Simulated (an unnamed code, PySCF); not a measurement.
C3H4O3, SMILES O=CC1OCO1. Atoms are numbered in the order given.

```xyz
10

O     -2.3449    -0.1405    -0.5719
C     -1.1940     0.2057    -0.6000
C     -0.1244    -0.3348     0.3461
O      1.0127    -0.7985    -0.3703
C      1.7384     0.2603     0.2446
O      0.6004     0.7194     0.9656
H     -0.7953     0.9629    -1.3299
H     -0.5598    -1.0731     1.0505
H      2.5551    -0.0977     0.9033
H      2.1263     1.0036    -0.4802
```
Charge 0, spin multiplicity 1.

Geometry optimised at r2SCAN-D4/def2-SVP. Other conformers were not sampled.

Two levels are set side by side: PBE-D3(BJ)/def2-SVP (unnamed code) and r2SCAN-D4/def2-SVP (unnamed code). Each level has its own optimised geometry; the coordinates shown are those of the second. Frequencies come from the Hessian of PySCF at each geometry. Differences are taken from unrounded values.

```json
[
 {"quantity": "mean bond length (Å)", "r2SCAN-D4": "1.287", "PBE-D3(BJ)": "1.295", "PBE-D3(BJ) minus r2SCAN-D4": "0.008"},
 {"quantity": "bond O1–C2 (Å)", "r2SCAN-D4": "1.202", "PBE-D3(BJ)": "1.210", "PBE-D3(BJ) minus r2SCAN-D4": "0.008"},
 {"quantity": "bond C2–C3 (Å)", "r2SCAN-D4": "1.527", "PBE-D3(BJ)": "1.535", "PBE-D3(BJ) minus r2SCAN-D4": "0.008"},
 {"quantity": "bond C3–O4 (Å)", "r2SCAN-D4": "1.422", "PBE-D3(BJ)": "1.429", "PBE-D3(BJ) minus r2SCAN-D4": "0.007"},
 {"quantity": "bond C3–O6 (Å)", "r2SCAN-D4": "1.421", "PBE-D3(BJ)": "1.429", "PBE-D3(BJ) minus r2SCAN-D4": "0.007"},
 {"quantity": "bond O4–C5 (Å)", "r2SCAN-D4": "1.423", "PBE-D3(BJ)": "1.430", "PBE-D3(BJ) minus r2SCAN-D4": "0.006"},
 {"quantity": "bond C5–O6 (Å)", "r2SCAN-D4": "1.423", "PBE-D3(BJ)": "1.430", "PBE-D3(BJ) minus r2SCAN-D4": "0.006"},
 {"quantity": "bond C2–H7 (Å)", "r2SCAN-D4": "1.125", "PBE-D3(BJ)": "1.133", "PBE-D3(BJ) minus r2SCAN-D4": "0.008"},
 {"quantity": "bond C3–H8 (Å)", "r2SCAN-D4": "1.109", "PBE-D3(BJ)": "1.118", "PBE-D3(BJ) minus r2SCAN-D4": "0.009"},
 {"quantity": "bond C5–H9 (Å)", "r2SCAN-D4": "1.109", "PBE-D3(BJ)": "1.118", "PBE-D3(BJ) minus r2SCAN-D4": "0.010"},
 {"quantity": "bond C5–H10 (Å)", "r2SCAN-D4": "1.108", "PBE-D3(BJ)": "1.118", "PBE-D3(BJ) minus r2SCAN-D4": "0.009"},
 {"quantity": "highest harmonic wavenumber (cm⁻¹)", "r2SCAN-D4": "3043", "PBE-D3(BJ)": "2950", "PBE-D3(BJ) minus r2SCAN-D4": "-93"},
 {"quantity": "mean harmonic wavenumber (cm⁻¹)", "r2SCAN-D4": "1308", "PBE-D3(BJ)": "1270", "PBE-D3(BJ) minus r2SCAN-D4": "-38"},
 {"quantity": "zero-point energy (kcal/mol)", "r2SCAN-D4": "44.88", "PBE-D3(BJ)": "43.58", "PBE-D3(BJ) minus r2SCAN-D4": "-1.30"}
]
```
